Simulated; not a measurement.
Mt I, 109 electrons, occupied as [Rn] 5f14 6d7 7s2 (a chosen configuration; the ground configuration is not known). Method: scalar-relativistic Kohn-Sham, PBE, spin-polarised, spherical densities, finite nucleus; open shells are filled with parallel spins first (spin-orbit coupling, left out, can overturn this in heavy ions); Fermi nuclear charge, rms radius 6.02 fm (estimated from 0.836 A^(1/3) + 0.57 fm); hard spherical wall at 20 bohr; computed with a radial shooting solver on a logarithmic mesh with Libxc functionals.

Unscreened Slater integrals over Kohn-Sham orbitals (hartree). They are taken over the spin-up orbitals. Empty in this configuration: 7p.

F0(6d,6d): 0.46239
F2(6d,6d): 0.24036
F4(6d,6d): 0.15875
F0(6d,7s): 0.38134
G2(6d,7s): 0.14040
F0(6d,5f): 0.58979
F2(6d,5f): 0.16613
F4(6d,5f): 0.081208
G1(6d,5f): 0.058957
G3(6d,5f): 0.051340
G5(6d,5f): 0.040915
F0(6d,7p): 0.24643
F2(6d,7p): 0.075888
G1(6d,7p): 0.043043
G3(6d,7p): 0.030817
F0(7s,7s): 0.33985
F0(7s,5f): 0.43665
G3(7s,5f): 0.017721
F0(7s,7p): 0.23644
G1(7s,7p): 0.10263
F0(5f,5f): 1.1636
F2(5f,5f): 0.59063
F4(5f,5f): 0.39250
F6(5f,5f): 0.29113
F0(5f,7p): 0.26011
F2(5f,7p): 0.025326
G2(5f,7p): 0.0052436
G4(5f,7p): 0.0047008
F0(7p,7p): 0.19417
F2(7p,7p): 0.10005

Derived for the open shells (J is the average intra-shell exchange parameter used in DFT+U). 6d: Racah B = F2/49 - 5 F4/441 = 0.003105 hartree, C = 35 F4/441 = 0.01260 hartree, C/B = 4.06, F4/F2 = 0.660, J = (F2 + F4)/14 = 0.02851 hartree.

Time and hardware: the run behind this took 0.37 s of wall time on one thread (processor not recorded).
